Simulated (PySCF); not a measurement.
Species: CH4BBrO.
Z-matrix (Å and degrees, PBE0-D3(BJ)/def2-SVP geometry), rows numbered from 1:
```
C 
O   1  1.4078
B   2  1.3295  1  128.30
Br  3  1.9355  2  122.85  1     0.23
H   1  1.1002  2  111.86  3    -1.39
H   1  1.0995  2  108.62  3  -122.39
H   1  1.0996  2  108.71  3   119.62
H   3  1.2025  2  119.20  1  -179.80
```

Computed with MP2 and CCSD/aug-cc-pVDZ in PySCF, restricted Hartree–Fock reference, 12 core orbitals frozen, non-relativistic, gas phase, PBE0-D3(BJ)/def2-SVP geometry.

E(HF) = -2712.22193 Eh.

(1) How large is the problem?

(2) What are the MP2 and CCSD correlation energies?

(3) What is the T1 diagnostic?

(4) How does correlation change the dipole moment?

Results:

(1) 141 basis functions and 58 electrons; 12 orbitals frozen, which leaves o = 17 correlated occupied and v = 112 virtual orbitals. That is o·v = 1904 singles and o·v(o·v + 1)/2 = 1813560 distinct closed-shell doubles amplitudes before symmetry; the costliest CCSD step grows as o²v⁴ = 4.5 × 10^10.

(2) MP2 -0.5718 Eh and CCSD -0.6077 Eh, which gives totals of -2712.79369 and -2712.82963 Eh. That is 0.486 eV for each correlated electron at CCSD (1596 kJ/mol in all, 0.022 % of the total energy); MP2 gives 94.1 % of the CCSD value.

(3) 0.0118, below the customary warning level of 0.02. It is the norm of the spatial-orbital singles amplitudes over the root of the number of correlated electrons, so the norm is 0.069.

(4) HF gives 1.76 D and CCSD (unrelaxed density) 1.85 D, a change of +0.09 D.

No triples correction and no basis-set extrapolation were made.

The job also held the EOM ionisation roots. On Arm Neoverse V1, one thread (shared host), this took 3.9 min wall.

One conformer stands for the species.
